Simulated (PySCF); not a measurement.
Job file and geometry (Å, from GFN2-xTB) of an NMR shielding run on SMILES C=CC[O+](C)[AlH2-][Br], C$_{4}$H$_{10}$AlBrO, GIAO PBE0/pcSseg-1 NMR shielding, non-relativistic, gas phase (PySCF); density fitting, a coarse starting grid and PySCF grid level 2 are the driver's defaults:

```
$ OMP_NUM_THREADS=1 python probes_run.py task.json out

{"job": {"kind": "nmr", "xc": "PBE0", "basis": "pcSseg-1"}, "charge": 0, "multiplicity": 1}
C      1.982427    -1.411946     0.617374
C      1.662739    -0.322706    -0.056753
C      0.321959    -0.123781    -0.705611
O     -0.632179     0.498195     0.162845
C     -0.270751     1.791273     0.605398
Al    -2.216136    -0.478072     0.552443
Br    -1.576815    -2.233876     1.842049
H      2.945643    -1.523577     1.084480
H      1.292546    -2.231127     0.738622
H      2.366268     0.492781    -0.162570
H      0.411886     0.483443    -1.614296
H     -0.126305    -1.090586    -0.963363
H     -0.096074     2.450218    -0.249466
H     -1.112482     2.164700     1.188076
H      0.621117     1.751977     1.234968
H     -2.603861    -0.877263    -0.900002
H     -2.976979     0.672377     1.265359
```

Q: What does the program print?

A: 
```
coarse grid: 64304 points
cycle   1  E = -3049.2345592880  dE = -5.868e-01  |g| = 7.932e-01  |ddm| = 3.580e+00
cycle   2  E = -3049.2318644994  dE =  2.695e-03  |g| = 5.854e-01  |ddm| = 7.111e-01
cycle   3  E = -3049.2750143717  dE = -4.315e-02  |g| = 2.426e-01  |ddm| = 4.562e-01
cycle   4  E = -3049.2850502867  dE = -1.004e-02  |g| = 3.946e-02  |ddm| = 1.506e-01
cycle   5  E = -3049.2853272493  dE = -2.770e-04  |g| = 1.108e-02  |ddm| = 3.520e-02
cycle   6  E = -3049.2853551972  dE = -2.795e-05  |g| = 2.981e-03  |ddm| = 9.642e-03
cycle   7  E = -3049.2853570082  dE = -1.811e-06  |g| = 1.152e-03  |ddm| = 2.980e-03
final grid: 134728 points
cycle   8  E = -3049.2853723057  dE =  4.690e-07  |g| = 1.908e-03  |ddm| = 3.246e-03
cycle   9  E = -3049.2853705300  dE =  1.776e-06  |g| = 3.267e-03  |ddm| = 3.848e-03
cycle  10  E = -3049.2853732213  dE = -2.691e-06  |g| = 1.515e-04  |ddm| = 2.434e-03
cycle  11  E = -3049.2853732270  dE = -5.672e-09  |g| = 1.488e-05  |ddm| = 1.231e-04
cycle  12  E = -3049.2853732270  dE = -3.865e-11  |g| = 7.990e-06  |ddm| = 1.468e-05
converged SCF energy = -3049.2853732270

GIAO shielding tensors (ppm)
atom      isotropic    diamagn.    paramagn.     s11        s22        s33       span
  0 C       42.673     254.506    -211.832    -78.380     43.413    162.987    241.366
  1 C       52.733     259.253    -206.520    -68.840     63.205    163.835    232.675
  2 C      112.068     247.208    -135.140     85.658     99.125    151.421     65.763
  3 O      295.492     402.731    -107.239    254.039    282.071    350.365     96.326
  4 C      128.402     245.882    -117.480     94.552    107.151    183.502     88.950
  5 Al     402.129     795.569    -393.440    377.299    392.064    437.024     59.724
  6 Br    2770.044    3126.819    -356.775   2502.411   2893.401   2914.320    411.909
  7 H       25.310      28.802      -3.492     22.728     25.074     28.127      5.399
  8 H       24.718      31.806      -7.088     20.095     25.497     28.561      8.466
  9 H       25.442      31.944      -6.502     22.798     25.643     27.886      5.088
 10 H       27.675      31.662      -3.987     23.745     26.399     32.881      9.136
 11 H       26.414      32.504      -6.090     23.475     26.111     29.657      6.182
 12 H       28.428      29.851      -1.422     24.757     25.346     35.182     10.425
 13 H       27.195      29.578      -2.383     22.423     26.348     32.813     10.390
 14 H       27.740      30.539      -2.799     23.498     26.119     33.602     10.104
 15 H       27.278      30.234      -2.956     23.578     25.635     32.623      9.045
 16 H       27.476      30.224      -2.749     23.419     26.234     32.774      9.355
```

Relativistic effects, spin–orbit coupling among them, are left out; they matter for Br and for the light atoms bonded to it.

Size and cost of the density-fitted run: 200 basis functions, 83 s wall time on 1 thread of an Arm Neoverse N1, shared host; peak memory 1 GiB.
